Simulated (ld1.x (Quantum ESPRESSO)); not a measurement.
LDA (PZ) TM dataset for scandium (Sc), non-relativistic all-electron reference.

ld1.x (Quantum ESPRESSO) 7.5 was run on this input:

```
&input
   title='Sc', zed=21., rel=0, dft='PZ', iswitch=3,
   config='[Ar] 3d1 4s2 4p0',
   nld=3, rlderiv=2.65, eminld=-6.0, emaxld=5.0, deld=0.02
 /
 &inputp
   pseudotype=2, tm=.true., lloc=2,
   nlcc=.false.,
   file_pseudopw='Sc.UPF', file_wfcaegen='ae.wfc', file_wfcncgen='nc.wfc', file_beta='beta', file_chi='chi'
 /
3
3S  1  0   2.00   0.00  1.25  1.25  0.0
3P  2  1   6.00   0.00  1.60  1.60  0.0
3D  3  2   1.00   0.00  2.45  2.45  0.0
 &test
   configts(1)='3s2 3p6 3d1 4s2 4p0'
 /
```

Command:

```bash
ld1.x < Sc.in > Sc.out
```

The program printed (shortened: banner, matrices, multipoles, cross overlaps and the repeated all-electron block are left out):

```
Program LD1 v.7.5
     --------------------------- All-electron run ----------------------------

     Sc

     atomic number is 21.00
     dft =PZ   lsd =0 sic =0 latt =0  beta=0.20 tr2=1.0E-14
     Exchange-correlation= PZ
                           (   1   1   0   0   0   0   0)
     mesh =1173 r(mesh) = 100.03074 a.u. xmin = -7.00 dx = 0.01250
     1 Ry =  13.60569312 eV

     n l     nl                  e(Ry)          e(Ha)          e(eV)
     1 0     1S 1( 2.00)      -320.3700      -160.1850     -4358.8554
     2 0     2S 1( 2.00)       -34.4132       -17.2066      -468.2160
     2 1     2P 1( 6.00)       -28.4805       -14.2402      -387.4964
     3 0     3S 1( 2.00)        -3.9759        -1.9879       -54.0946
     3 1     3P 1( 6.00)        -2.4655        -1.2328       -33.5454
     3 2     3D 1( 1.00)        -0.2619        -0.1309        -3.5630
     4 0     4S 1( 2.00)        -0.3135        -0.1567        -4.2653
     4 1     4P 1( 0.00)        -0.1130        -0.0565        -1.5370

     final scf error:  8.2E-15 reached in  37 iterations

     Etot =   -1517.338408 Ry,    -758.669204 Ha,  -20644.440743 eV

     Ekin =    1515.047936 Ry,     757.523968 Ha,   20613.277286 eV
     Encl =   -3595.684125 Ry,   -1797.842063 Ha,  -48921.774778 eV
     Eh   =     637.089177 Ry,     318.544589 Ha,    8668.039836 eV
     Exc  =     -73.791396 Ry,     -36.895698 Ha,   -1003.983087 eV

     normalization and overlap integrals

     s(1S/1S) =  1.000000  <r> =   0.0738  <r2> =    0.0073  r(max) =   0.0482
     s(2S/2S) =  1.000000  <r> =   0.3472  <r2> =    0.1426  r(max) =   0.2881
     s(2P/2P) =  1.000000  <r> =   0.3091  <r2> =    0.1180  r(max) =   0.2329
     s(3S/3S) =  1.000000  <r> =   1.0839  <r2> =    1.3573  r(max) =   0.9328
     s(3P/3P) =  1.000000  <r> =   1.1725  <r2> =    1.6240  r(max) =   0.9685
     s(3D/3D) =  1.000000  <r> =   1.8344  <r2> =    4.6084  r(max) =   1.0838
     s(4S/4S) =  1.000000  <r> =   3.7058  <r2> =   15.8111  r(max) =   3.0971
     s(4P/4P) =  1.000000  <r> =   4.9895  <r2> =   29.1014  r(max) =   4.0268

     ------------------------ End of All-electron run ------------------------

     --------------------- Generating NC pseudopotential ---------------------

      Generating local pot.: lloc=2, matching radius rcloc =   2.4500

      Wfc   3S  rcut= 1.259  Using Troullier-Martins method

      Wfc   3P  rcut= 1.617  Using Troullier-Martins method

     ------------------- End of pseudopotential generation -------------------

     Computing logarithmic derivative in   2.64917

       Warning: n=1, l=0 expected 0 nodes, found 1
       Setting wfc to zero for this iteration
       (This warning will only be printed once per wavefunction)

     Computing logarithmic derivative in   2.64917
     Computing the partial wave expansion
     R is outside the sphere for l=    0 j= 0.00
     R is outside the sphere for l=    1 j= 0.00
       no projector for channel:   2

     ---------------------- Testing the pseudopotential ----------------------

     Sc

     atomic number is 21.00   valence charge is 11.00
     dft =PZ   lsd =0 sic =0 latt =0  beta=0.20 tr2=1.0E-14
     mesh =1173 r(mesh) = 100.03074 xmin = -7.00 dx = 0.01250

     n l     nl             e AE (Ry)        e PS (Ry)    De AE-PS (Ry)
     1 0     3S   1( 2.00)       -3.97588       -3.97588        0.00000
     2 1     3P   1( 6.00)       -2.46554       -2.46554        0.00000
     3 2     3D   1( 1.00)       -0.26188       -0.26188        0.00000
     2 0     4S   1( 2.00)       -0.31350       -0.30969       -0.00380
     3 1     4P   1( 0.00)       -0.11297       -0.10124       -0.01173  !

     eps = 4.9E-15  iter = 15

     Etot =   -1517.338408 Ry,    -758.669204 Ha,  -20644.440743 eV
     Etotps =   -92.955090 Ry,     -46.477545 Ha,   -1264.718423 eV

     Ekin =      34.367011 Ry,      17.183505 Ha,     467.587004 eV
     Encl =    -205.383969 Ry,    -102.691985 Ha,   -2794.391256 eV
     Ehrt =      72.921637 Ry,      36.460818 Ha,     992.149413 eV
     Ecxc =     -11.549989 Ry,      -5.774995 Ha,    -157.145612 eV
     Epseu=      16.690221 Ry,       8.345111 Ha,     227.082029 eV

     ---------------------- End of pseudopotential test ----------------------
```

Generation and configuration tests took about 1.1 s on one core of a shared server CPU.

Transferability test of the new file with ld1.x, input:

```
&input
   title='Sc', zed=21., rel=0, dft='PZ', iswitch=2,
   config='[Ar] 3d1 4s2 4p0'
 /
 &test
   file_pseudo='Sc.UPF', nconf=10,
   configts(1)='3s2 3p6 3d1 4s2 4p0',
   configts(2)='3s2 3p6 3d1 4s1 4p0',
   configts(3)='3s2 3p6 3d1 4s0 4p0',
   configts(4)='3s2 3p6 3d0 4s0 4p0',
   configts(5)='3s2 3p6 3d1 4s1.5 4p0',
   configts(6)='3s2 3p6 3d2 4s0 4p0',
   configts(7)='3s2 3p6 3d2 4s1 4p0',
   configts(8)='3s2 3p6 3d1 4s1 4p1',
   configts(9)='3s2 3p6 3d1 4s2 4p0', lsdts(9)=1,
   configts(10)='3s2 3p6 3d1 4s1 4p0', lsdts(10)=1
 /
```

```bash
ld1.x < Sc.test.in > Sc.test.out
```

Pseudopotential blocks of its output, shortened (energy terms left out; the distinct warnings before each block abridged to one line each):

```
     Warning: n=1, l=0 expected 0 nodes, found 1
     ---------------------- Testing the pseudopotential ----------------------

     n l     nl             e AE (Ry)        e PS (Ry)    De AE-PS (Ry)
     1 0     3S   1( 2.00)       -3.97588       -3.97588        0.00000
     2 1     3P   1( 6.00)       -2.46554       -2.46554        0.00000
     3 2     3D   1( 1.00)       -0.26188       -0.26188       -0.00000
     2 0     4S   1( 2.00)       -0.31350       -0.30969       -0.00380
     3 1     4P   1( 0.00)       -0.11297       -0.10124       -0.01173  !

     eps = 4.7E-15  iter = 15

     Etot =   -1517.338408 Ry,    -758.669204 Ha,  -20644.440743 eV
     Etotps =   -92.955090 Ry,     -46.477545 Ha,   -1264.718422 eV

     ---------------------- End of pseudopotential test ----------------------

          ---------------------- Testing the pseudopotential ----------------------

     n l     nl             e AE (Ry)        e PS (Ry)    De AE-PS (Ry)
     1 0     3S   1( 2.00)       -4.49515       -4.50423        0.00908  !
     2 1     3P   1( 6.00)       -2.98408       -2.99218        0.00810  !
     3 2     3D   1( 1.00)       -0.76133       -0.76555        0.00422
     2 0     4S   1( 1.00)       -0.72758       -0.72728       -0.00030
     3 1     4P   1( 0.00)       -0.47617       -0.45377       -0.02240  !

     eps = 9.0E-15  iter = 19

     Etot =   -1516.822334 Ry,    -758.411167 Ha,  -20637.419205 eV
     Etotps =   -92.441833 Ry,     -46.220916 Ha,   -1257.735210 eV
     dEtot_ae =       0.516074 Ry
     dEtot_ps =       0.513257 Ry,   Delta E=       0.002817 Ry

     ---------------------- End of pseudopotential test ----------------------

          ---------------------- Testing the pseudopotential ----------------------

     n l     nl             e AE (Ry)        e PS (Ry)    De AE-PS (Ry)
     1 0     3S   1( 2.00)       -5.10832       -5.15409        0.04577  !
     2 1     3P   1( 6.00)       -3.59467       -3.63707        0.04240  !
     3 2     3D   1( 1.00)       -1.34099       -1.36915        0.02815  !
     2 0     4S   1( 0.00)       -1.15696       -1.18039        0.02344  !
     3 1     4P   1( 0.00)       -0.85228       -0.82408       -0.02821  !

     eps = 4.6E-16  iter = 14

     Etot =   -1515.875398 Ry,    -757.937699 Ha,  -20624.535475 eV
     Etotps =   -91.486732 Ry,     -45.743366 Ha,   -1244.740403 eV
     dEtot_ae =       1.463010 Ry
     dEtot_ps =       1.468357 Ry,   Delta E=      -0.005347 Ry

     ---------------------- End of pseudopotential test ----------------------

          ---------------------- Testing the pseudopotential ----------------------

     n l     nl             e AE (Ry)        e PS (Ry)    De AE-PS (Ry)
     1 0     3S   1( 2.00)       -6.28759       -6.30270        0.01511  !
     2 1     3P   1( 6.00)       -4.74802       -4.76381        0.01580  !
     3 2     3D   1( 0.00)       -2.40397       -2.39207       -0.01190  !
     2 0     4S   1( 0.00)       -1.80956       -1.90083        0.09127  !
     3 1     4P   1( 0.00)       -1.43252       -1.38640       -0.04612  !

     eps = 8.6E-16  iter = 11

     Etot =   -1514.020443 Ry,    -757.010221 Ha,  -20599.297527 eV
     Etotps =   -89.617859 Ry,     -44.808929 Ha,   -1219.313084 eV
     dEtot_ae =       3.317965 Ry
     dEtot_ps =       3.337231 Ry,   Delta E=      -0.019266 Ry

     ---------------------- End of pseudopotential test ----------------------

          ---------------------- Testing the pseudopotential ----------------------

     n l     nl             e AE (Ry)        e PS (Ry)    De AE-PS (Ry)
     1 0     3S   1( 2.00)       -4.22194       -4.22452        0.00257
     2 1     3P   1( 6.00)       -2.71144       -2.71363        0.00219
     3 2     3D   1( 1.00)       -0.49952       -0.50034        0.00082
     2 0     4S   1( 1.50)       -0.51383       -0.51065       -0.00319
     3 1     4P   1( 0.00)       -0.28694       -0.26973       -0.01721  !

     eps = 1.8E-15  iter = 27

     Etot =   -1517.132238 Ry,    -758.566119 Ha,  -20641.635663 eV
     Etotps =   -92.750738 Ry,     -46.375369 Ha,   -1261.938080 eV
     dEtot_ae =       0.206170 Ry
     dEtot_ps =       0.204351 Ry,   Delta E=       0.001818 Ry

     ---------------------- End of pseudopotential test ----------------------

          ---------------------- Testing the pseudopotential ----------------------

     n l     nl             e AE (Ry)        e PS (Ry)    De AE-PS (Ry)
     1 0     3S   1( 2.00)       -4.18343       -4.21155        0.02812  !
     2 1     3P   1( 6.00)       -2.68620       -2.70992        0.02372  !
     3 2     3D   1( 2.00)       -0.53066       -0.54424        0.01358  !
     2 0     4S   1( 0.00)       -0.62451       -0.61711       -0.00740  !
     3 1     4P   1( 0.00)       -0.39667       -0.37787       -0.01880  !

     eps = 2.9E-15  iter = 17

     Etot =   -1516.785927 Ry,    -758.392964 Ha,  -20636.923857 eV
     Etotps =   -92.420960 Ry,     -46.210480 Ha,   -1257.451226 eV
     dEtot_ae =       0.552481 Ry
     dEtot_ps =       0.534129 Ry,   Delta E=       0.018352 Ry

     ---------------------- End of pseudopotential test ----------------------

          ---------------------- Testing the pseudopotential ----------------------

     n l     nl             e AE (Ry)        e PS (Ry)    De AE-PS (Ry)
     1 0     3S   1( 2.00)       -3.75303       -3.76656        0.01353  !
     2 1     3P   1( 6.00)       -2.25336       -2.26413        0.01078  !
     3 2     3D   1( 2.00)       -0.11371       -0.11855        0.00484
     2 0     4S   1( 1.00)       -0.26634       -0.25870       -0.00764  !
     3 1     4P   1( 0.00)       -0.09065       -0.08160       -0.00904  !

     eps = 7.4E-15  iter = 17

     Etot =   -1517.228844 Ry,    -758.614422 Ha,  -20642.950049 eV
     Etotps =   -92.856006 Ry,     -46.428003 Ha,   -1263.370323 eV
     dEtot_ae =       0.109564 Ry
     dEtot_ps =       0.099083 Ry,   Delta E=       0.010481 Ry

     ---------------------- End of pseudopotential test ----------------------

          ---------------------- Testing the pseudopotential ----------------------

     n l     nl             e AE (Ry)        e PS (Ry)    De AE-PS (Ry)
     1 0     3S   1( 2.00)       -4.06942       -4.09813        0.02872  !
     2 1     3P   1( 6.00)       -2.55848       -2.58589        0.02741  !
     3 2     3D   1( 1.00)       -0.34499       -0.36537        0.02038  !
     2 0     4S   1( 1.00)       -0.36493       -0.37246        0.00753  !
     3 1     4P   1( 1.00)       -0.15458       -0.14782       -0.00675  !

     eps = 2.3E-15  iter = 17

     Etot =   -1517.133162 Ry,    -758.566581 Ha,  -20641.648223 eV
     Etotps =   -92.738998 Ry,     -46.369499 Ha,   -1261.778350 eV
     dEtot_ae =       0.205246 Ry
     dEtot_ps =       0.216091 Ry,   Delta E=      -0.010845 Ry

     ---------------------- End of pseudopotential test ----------------------

          ---------------------- Testing the pseudopotential ----------------------

     n l     nl             e AE (Ry)        e PS (Ry)    De AE-PS (Ry)
     1 0     3S   1( 1.00)       -3.99709       -3.99769        0.00060
     2 1     3P   1( 3.00)       -2.48671       -2.48777        0.00106
     3 2     3D   1( 1.00)       -0.28063       -0.28301        0.00238
     2 0     4S   1( 1.00)       -0.32154       -0.31752       -0.00402
     3 1     4P   1( 0.00)       -0.11697       -0.10460       -0.01237  !
     1 0     3S   2( 1.00)       -3.94443       -3.94358       -0.00086
     2 1     3P   2( 3.00)       -2.43454       -2.43312       -0.00142
     3 2     3D   2( 0.00)       -0.23580       -0.23318       -0.00262
     2 0     4S   2( 1.00)       -0.30329       -0.29941       -0.00388
     3 1     4P   2( 0.00)       -0.10808       -0.09715       -0.01094  !

     eps = 8.2E-15  iter = 32

     Etot =   -1517.349626 Ry,    -758.674813 Ha,  -20644.593374 eV
     Etotps =   -92.967559 Ry,     -46.483779 Ha,   -1264.888072 eV
     dEtot_ae =      -0.011218 Ry
     dEtot_ps =      -0.012469 Ry,   Delta E=       0.001251 Ry

     ---------------------- End of pseudopotential test ----------------------

          ---------------------- Testing the pseudopotential ----------------------

     n l     nl             e AE (Ry)        e PS (Ry)    De AE-PS (Ry)
     1 0     3S   1( 1.00)       -4.51989       -4.53093        0.01104  !
     2 1     3P   1( 3.00)       -3.00935       -3.01950        0.01016  !
     3 2     3D   1( 1.00)       -0.79046       -0.79655        0.00609  !
     2 0     4S   1( 1.00)       -0.75951       -0.75842       -0.00109
     3 1     4P   1( 0.00)       -0.50130       -0.47691       -0.02439  !
     1 0     3S   2( 1.00)       -4.45744       -4.46120        0.00376
     2 1     3P   2( 3.00)       -2.94532       -2.94824        0.00292
     3 2     3D   2( 0.00)       -0.71329       -0.71365        0.00036
     2 0     4S   2( 0.00)       -0.65859       -0.66029        0.00170
     3 1     4P   2( 0.00)       -0.41584       -0.39657       -0.01927  !

     eps = 6.2E-15  iter = 19

     Etot =   -1516.862318 Ry,    -758.431159 Ha,  -20637.963207 eV
     Etotps =   -92.482836 Ry,     -46.241418 Ha,   -1258.293081 eV
     dEtot_ae =       0.476090 Ry
     dEtot_ps =       0.472254 Ry,   Delta E=       0.003836 Ry

     ---------------------- End of pseudopotential test ----------------------
```
